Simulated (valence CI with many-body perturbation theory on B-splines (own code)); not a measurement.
Sensitivity of CI+MBPT for Ac17+

Calculated by configuration interaction combined with many-body perturbation theory (CI+MBPT): four valence electrons over a frozen Dirac-Fock core [Xe] 4f14, a basis of 6 s, 6 p, 5 d, 5 f, 1 g functions for each j, with the one-electron correlation potential Σ1 (screened to all orders), the two-electron term Σ2, the three-electron term Σ3, Breit, model QED; selected single and double excitations, second order for the rest, scaled by the run's own slope (own B-spline code, finite nucleus).

No measured levels were compared; by estimate terms of the open shell hold to 2 to 4 % of their energy, and close levels can change places. Only levels of the ground parity were solved; by the run's estimate the other parity begins above the list, which can be wrong where configurations are misplaced.

The reference run has the lowest level (5d3/2^4) J=0 and an ionisation energy of 390.916 eV. Its largest variational space holds 9334 state functions.

Levels are named by their leading jj configuration (3d3/2^4 stands for four electrons in 3d with j = 3/2), which in mixed levels can hold well under half, so a name can repeat and another be missing. Letters in brackets count levels of one name in rising energy.

Changed runs:
A. correlating orbitals by l 3 3 3 3 1 → 3 2 2 3 2
B. three-electron term on → off
C. highest l with Σ1, explicit Σ2 and valence Breit (higher l get mean screening factors) 3 → 1
D. closed core [Xe] 4f14 → [Xe] 4f14 5d1 (bad on purpose)

Excitation energies of the reference run in cm⁻¹, and shifts in cm⁻¹:

```csv
Level,Reference,A,B,C
(5d3/2^3 5d5/2) J=1,47284,+28,-286,-1215
(5d3/2^3 5d5/2) J=2,67129,+18,-121,-1810
(5d3/2^3 5d5/2) J=4,68440,+1.3,+84,-873
(5d3/2^3 5d5/2) J=3,73726,+7.2,+71,-1848
(5d3/2^2 5d5/2^2) J=0,110524,+29,+24,-3141
(5d3/2^2 5d5/2^2) J=2 [a],114418,+12,-72,-2929
(5d3/2^2 5d5/2^2) J=4 [a],115236,+27,-190,-2198
(5d3/2^2 5d5/2^2) J=3 [a],117530,+24,+26,-2771
(5d3/2^2 5d5/2^2) J=5,125748,+13,+28,-1762
(5d3/2^2 5d5/2^2) J=1,129956,+10,+58,-3629
(5d3/2^2 5d5/2^2) J=6,131708,+4.2,-38,-1232
(5d3/2^2 5d5/2^2) J=3 [b],137960,-2.3,+334,-3521
Ionisation energy (eV),390.916,+0.006,-0.019,-0.046
```

Run D: It gave no result: the perturbation theory needs a core of closed shells. The program said: "the core must hold closed shells only".

Cost: 4 of the runs behind this took 39 to 64 s of wall time each, on one thread of Arm Neoverse V1. The hosts were shared with other jobs.
